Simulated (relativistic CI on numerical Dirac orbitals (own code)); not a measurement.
Sensitivity of the levels of Db⁸⁰⁺ to α and to the nuclear radius

These numbers are calculated, not measured: Dirac-Coulomb-Breit CI, separate exchange-only KLI orbitals for each configuration, derivatives by finite differences, unscaled Slater integrals, QED left out (own radial code, finite nucleus).

Configurations in the expansion (outside the closed core [Ne]): 3s²3p⁶3d⁷, 3s²3p⁵3d⁸, 3s²3p⁴3d⁹, 3s3p⁶3d⁸, 3p⁶3d⁹, 3s3p⁵3d⁹, 3s²3p⁶3d⁶4s, 3s²3p⁶3d⁶4p. Levels of other configurations are missing.

With x = (α/α₀)² − 1 an excitation energy changes as ω = ω₀ + qx; K = 2q/ω₀ is the relative enhancement. Terms are leading LS components, so labels can repeat. The field-shift factor is F = δν/δ⟨r²⟩ for the transition from the lowest level.

Lowest level 3s²3p⁶3d⁷ ⁴F9/2.

| Level | ω₀ (cm⁻¹) | q (cm⁻¹) | K | F (GHz/fm²) |
| --- | --- | --- | --- | --- |
| 3s²3p⁶3d⁷ ²P3/2 | 178224 | 33450 | 0.375 | 1.83 |
| 3s²3p⁶3d⁷ ²D5/2 | 285116 | 45380 | 0.318 | 12 |
| 3s²3p⁶3d⁷ ⁴F7/2 | 2870017 | 3.042e+06 | 2.12 | 501 |
| 3s²3p⁶3d⁷ ⁴F9/2 | 2933861 | 3.014e+06 | 2.05 | 501 |
| 3s²3p⁶3d⁷ ⁴P3/2 | 3007878 | 3.064e+06 | 2.04 | 505 |
| 3s²3p⁶3d⁷ ²H11/2 | 3031387 | 2.995e+06 | 1.98 | 504 |
| 3s²3p⁶3d⁷ ⁴P5/2 | 3038966 | 3.061e+06 | 2.01 | 505 |
| 3s²3p⁶3d⁷ ²P1/2 | 3044251 | 3.056e+06 | 2.01 | 499 |
| 3s²3p⁶3d⁷ ²F7/2 | 3150720 | 3.036e+06 | 1.93 | 506 |
| 3s²3p⁶3d⁷ ²F5/2 | 3196866 | 3.045e+06 | 1.9 | 508 |
| 3s²3p⁶3d⁷ ²D3/2 | 3451241 | 3.075e+06 | 1.78 | 521 |
| 3s²3p⁶3d⁷ ⁴F5/2 | 5820792 | 6.083e+06 | 2.09 | 1000 |
| 3s²3p⁶3d⁷ ⁴P3/2 | 5885567 | 6.097e+06 | 2.07 | 1000 |

At this charge energies of transitions that change n are usually good to better than 1 %, and those within a shell (Δn = 0) to a few per cent.
